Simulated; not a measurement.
Fe, 26 electrons, occupied as [Ar] 3d7.5 4s0.5 (fractional occupations, a model configuration).

Method: Dirac Kohn-Sham, BLYP, spin-unpolarised, spherical densities, finite nucleus; open shells are shared between the two j in proportion to 2j + 1; Fermi nuclear charge, rms radius 3.7377 fm; computed with a radial shooting solver on a logarithmic mesh with Libxc functionals.

Energy parts (Ry):
total: -2545.61051
kinetic: 2581.04963
electron-nucleus: -6101.98597
Hartree: 1087.65726
exchange-correlation: -112.33143

Orbitals (lengths in bohr, moments of r in powers of bohr; <r^-3> diverges for s and p1/2):
orbital  occ.  eigenvalue (Ry)  <r^-3>  small-component weight
1s1/2       2        -514.0326       -                8.75e-03
2s1/2       2        -59.74480       -                1.61e-03
2p1/2       2        -51.46953       -                1.59e-03
2p3/2       4        -50.55069   469.8                1.57e-03
3s1/2       2         -6.44260       -                3.45e-04
3p1/2       2         -4.04021       -                3.04e-04
3p3/2       4         -3.92846   57.50                2.98e-04
3d3/2       3         -0.19101   4.238                1.63e-04
3d5/2     4.5         -0.18155   4.136                1.61e-04
4s1/2     0.5         -0.28721       -                2.38e-05

The highest occupied level is 3d5/2 at -2.470 eV. The electron density at the nucleus is 1.509e+04 e/bohr^3. Summed over all electrons, <r^2> = 34.85 bohr^2, which gives a Langevin (diamagnetic) susceptibility term of -27.6 x 10^-6 cm^3/mol.

Timing: the calculation behind this took 0.12 s on one thread (processor not recorded).
